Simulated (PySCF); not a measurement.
# C₆ coefficients of unlike pairs at wB97X

Calculated with PySCF 2.14 from the dipole response of each species, C₆(A,B) = (3/π) ∫ α_A(iu) α_B(iu) du, in atomic units, from isotropic polarisabilities. For ions this is the dispersion term alone; charge-induced terms of lower order in 1/R come first.

```csv
species,configuration,basis,relativity,α (bohr³),C₆ (like pair)
Fe²⁺,[Ar] 3d6 (5D),aug-cc-pVTZ-DK (8s7p5d3f2g),spin-free X2C,3.844,11.23
Rn⁺,[Xe] 4f14 5d10 6s2 6p5 (2P),def2-QZVPPD with the def2 core potential (60 electrons) (8s7p5d4f1g),core potential,22.17,226.2
Sn⁻,[Kr] 4d10 5s2 5p3 (4S),"aug-cc-pVTZ-PP with one added diffuse shell each of d, f type with ECP28MDF (6s5p5d3f)",core potential,184.9,3129
```

Task: Estimate C₆ for Sn⁻ with Fe²⁺.

Result: The integral gives 127.3. The combination rule 2 C_A C_B / (C_A α_B/α_A + C_B α_A/α_B) gives 116.1 and the geometric mean 187.5.

No spin-orbit coupling is included.

The other pairs:

```json
{"pair": "Sn⁻, Rn⁺", "C₆": "674.3"}
{"pair": "Rn⁺, Fe²⁺", "C₆": "48.56"}
```
